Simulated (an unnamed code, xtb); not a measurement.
PBE against PBE0 for C2H11NSi2 (SMILES C[C@H](N)[SiH2][SiH3]), multiplicity 1. Each level is taken at its own relaxed geometries (xtb for GFN2-xTB; the unnamed code for the rest; where no basis is named, def2-TZVP; DFT functionals carry a dispersion term only where D3 is named).

The structure compared is the lowest at PBE0 among those that both levels reach and that pass the checks made (modes over 15 cm⁻¹, clear bonding, no singlet with degenerate open orbitals and, where defined, T1 under 0.022 for singlets or 0.03 for open shells and <S²> within 0.1 of the pure value). Its geometry at PBE:

```xyz
16

C     -1.9733     0.9804     0.6388
C     -0.6643     0.7139    -0.1068
N     -0.9661     0.3116    -1.4968
Si     0.4263    -0.5723     0.8226
Si     2.5019    -0.8839    -0.2402
H     -2.5682     0.0584     0.7406
H     -1.7880     1.3695     1.6501
H     -2.5811     1.7120     0.0841
H     -0.1006     1.6608    -0.1633
H     -1.4604    -0.5856    -1.5016
H     -0.1067     0.1696    -2.0333
H     -0.3206    -1.8769     0.8138
H      0.6811    -0.2048     2.2590
H      2.3171    -1.1506    -1.7053
H      3.2468    -2.0428     0.3460
H      3.3561     0.3404    -0.1077
```
Charge 0, spin multiplicity 1.

```json
[
 {"quantity": "mean C–C bond (Å)", "GFN2-xTB": "1.524", "PBE": "1.530", "PBE0": "(withheld)"},
 {"quantity": "mean C–H bond (Å)", "GFN2-xTB": "1.090", "PBE": "1.101", "PBE0": "(withheld)"},
 {"quantity": "mean C–Si bond (Å)", "GFN2-xTB": "1.930", "PBE": "1.926", "PBE0": "(withheld)"},
 {"quantity": "mean N–C bond (Å)", "GFN2-xTB": "1.465", "PBE": "1.478", "PBE0": "(withheld)"},
 {"quantity": "mean N–H bond (Å)", "GFN2-xTB": "1.015", "PBE": "1.024", "PBE0": "(withheld)"},
 {"quantity": "mean Si–H bond (Å)", "GFN2-xTB": "1.468", "PBE": "1.501", "PBE0": "(withheld)"},
 {"quantity": "mean Si–Si bond (Å)", "GFN2-xTB": "2.310", "PBE": "2.353", "PBE0": "(withheld)"},
 {"quantity": "highest mode (cm⁻¹)", "GFN2-xTB": "3408", "PBE": "3464", "PBE0": "(withheld)"},
 {"quantity": "harmonic zero-point energy (kcal/mol)", "GFN2-xTB": "75.95", "PBE": "75.50", "PBE0": "77.98"}
]
```

### Question
Estimate the withheld PBE0 values from the levels shown.

### Answer

- mean C–C bond (Å), PBE0: 1.521
- mean C–H bond (Å), PBE0: 1.094
- mean C–Si bond (Å), PBE0: 1.909
- mean N–C bond (Å), PBE0: 1.466
- mean N–H bond (Å), PBE0: 1.014
- mean Si–H bond (Å), PBE0: 1.491
- mean Si–Si bond (Å), PBE0: 2.345
- highest mode (cm⁻¹), PBE0: 3596

PBE − PBE0: mean C–C bond (Å) +0.009; mean C–H bond (Å) +0.007; mean C–Si bond (Å) +0.016; mean N–C bond (Å) +0.012; mean N–H bond (Å) +0.010; mean Si–H bond (Å) +0.010; mean Si–Si bond (Å) +0.008; highest mode (cm⁻¹) -131; harmonic zero-point energy (kcal/mol) -2.48.

The ab initio and DFT runs are restricted. Only some starts were tried; other isomers or loose complexes may lie lower. Modes are matched by rank, not by symmetry. 

PBE0 is itself an approximate functional, so these are differences between two approximations. Differences are taken before rounding.
Bonds are judged by distance (1.2 times the sum of covalent radii, 1.32 for bridging hydrogen, 1.5 where pieces are held stiffly; atoms across a flat four-ring of two O, N, S or halogen bridges, and doubly bridged s-block atoms, are not joined).
